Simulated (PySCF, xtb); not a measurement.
B(H)2(Cl)(SH2) (BClH4S), SMILES BCl.S (of its parts, which are bonded in the computed structure), neutral, multiplicity 1.

GFN2-xTB run with xtb at its own geometry gives an orbital gap of 3.93 eV and a dipole moment of 3.55 D.

Coordinates come from a PBE0-D3(BJ)/def2-TZVP optimisation.

### Question
What does PBE/def2-TZVPD (PySCF) give? (An estimate is asked for; the answer gives what the named calculation found.)

### Answer
gap 4.74 eV (levels -6.41 and -1.67 eV), dipole 4.09 D.
